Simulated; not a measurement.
Consider the hydrogenolysis of the Si–Cl bond: `CO[SiH](F)Cl` + H₂ → `CO[SiH2]F` + HCl.

Isolated molecules relaxed with PBE0-D4/def2-TZVP; ΔE leaves out vibrations. CCSD(T)/CBS is the MP2 limit (def2-TZVPP, def2-QZVPP) plus CCSD(T) − MP2 in def2-TZVPP, frozen cores. This one scheme is used for every species. DFT in def2-TZVPP. B3LYP here is the variant with VWN-RPA as its local correlation; programs differ in this. Each species was taken in one conformer, which may not be the lowest.

`CO[SiH](F)Cl`:

Cartesian coordinates in Å:
```
C 1.256 0.319 0.531
O 0.336 -0.684 0.147
Si -1.113 -0.493 -0.528
F -0.985 0.097 -1.996
Cl -2.240 0.843 0.524
H 2.066 -0.164 1.078
H 1.670 0.822 -0.347
H 0.781 1.060 1.179
H -1.772 -1.801 -0.588
```

H₂:

```xyz
2

H     0.346   -0.029    0.137
H    -0.346    0.029   -0.137
```

`CO[SiH2]F`:

Cartesian coordinates in Å:
```
C -1.368 -0.060 0.125
O -0.102 -0.235 0.724
Si 1.322 0.057 0.002
F 1.620 -1.021 -1.139
H -1.630 -0.928 -0.486
H -2.109 0.049 0.918
H -1.397 0.836 -0.505
H 2.362 -0.072 1.039
H 1.303 1.375 -0.678
```

HCl:

Z-matrix (Å, degrees):
```
Cl
H 1 1.279
```

Task: Is it downhill or uphill in electronic energy at CCSD(T)/CBS, and by how much? (An estimate is asked.)

Result: Computed: Uphill: ΔE = +93.3 kJ/mol.

Task: What do these levels give: B97M-V, PBE0, B3LYP, CCSD/def2-TZVPP, HF/CBS(def2), MP2/CBS(def2)? (Best estimate.)

Result: Computed: B97M-V 95.7, PBE0 88.4, B3LYP 83.8, CCSD/def2-TZVPP 84.3, HF/CBS(def2) 78.5, MP2/CBS(def2) 102.2 kJ/mol.

Largest T1 diagnostic among the species: 0.011.

Leaving LDA and LC-ωPBE aside and taking each functional with its dispersion term where it has one, the values, not all of them listed here, spread over 11.4 kJ/mol, from B2PLYP to r2SCAN-D4. LDA lies +3.9 kJ/mol from PBE without D4. In def2-TZVPP, CCSD(T) changes the Hartree–Fock value by +9.6 kJ/mol (the triples alone add +3.7 kJ/mol) and MP2 changes it by +18.5 kJ/mol. The D4 term adds +9.1 kJ/mol with B3LYP and +4.8 kJ/mol with PBE0; it sums over pairs of atoms, weighted by their polarisabilities, and B3LYP, whose exchange is more repulsive, gets the larger term.

Wall-clock times of runs on species here (2 to 9 atoms): CCSD(T)/def2-QZVPP single point (2 runs), 0.15 to 0.95 s each on 2 threads; LC-wPBE/def2-TZVPP single point, 1.1 s on 4 threads; r2SCAN-D4/def2-TZVPP single point (4 runs), 0.2 to 6 s each on 2 to 4 threads; PBE0-D4/def2-TZVP relaxation (4 runs), 0.15 to 33 s each on 2 to 4 threads; CCSD(T)/def2-TZVPP single point (4 runs), 0.1 to 97 s each on 2 to 4 threads; PBE0-D4/def2-TZVP vibrational analysis (4 runs), 0.15 s to 2.1 min each on 2 to 4 threads. The processor was Intel Xeon 6975P-C (where recorded). Some hosts were shared, and the program was a development build.
